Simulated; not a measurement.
Reaction (hydrogenolysis of a C–N bond): `C=[C](N)[GaH2]` + H₂ → `C=[CH][GaH2]` + NH₃

Calculated with an electronic-structure code (gas phase, PBE0-D4/def2-TZVP geometries, no zero-point term in ΔE). CBS: MP2 limit from def2 TZ/QZ plus the TZ coupled-cluster correction, frozen cores. This one scheme is used for every species. DFT in def2-TZVPP. HSE06 is defined as in plane-wave codes. For Ga outer-core shells are correlated without core-valence functions, which leaves a few kJ/mol of doubt a bond. Scalar relativity is left out up to krypton. One conformer a species, not always the lowest.

**Question.** Is it downhill or uphill in electronic energy at CCSD(T)/CBS, and by how much? (An estimate is asked.)

**Answer.** The calculation gave: Downhill: ΔE = -66.1 kJ/mol.

**Question.** What do these levels give: BLYP-D4, r2SCAN0-D4, HSE06-D4, CCSD(T)/def2-SVP, MP2/CBS(def2), CCSD/CBS(def2)? (Best estimate.)

**Answer.** The program gave: BLYP-D4 -48.7, r2SCAN0-D4 -57.5, HSE06-D4 -54.7, CCSD(T)/def2-SVP -58.8, MP2/CBS(def2) -60.6, CCSD/CBS(def2) -71.6 kJ/mol.

Largest T1 diagnostic among the species: 0.013.

At CCSD(T), def2-SVP lies +7.3 kJ/mol from the extrapolated value and def2-TZVPP −1.4 kJ/mol. From BLYP to BHLYP (50 % exact exchange), in def2-TZVPP and without D4, ΔE moves by −11.4 kJ/mol.

Wall times of runs on species here (2 to 10 atoms): BLYP-D4/def2-TZVPP single point (4 runs), 0.1 to 1.9 s each; PBE0-D4/def2-TZVP vibrational analysis (4 runs), 0.15 s to 2 min each. They ran on 2 to 4 threads of various AMD EPYC and Arm Neoverse processors (where recorded). Some hosts were shared, and the program was a development build.
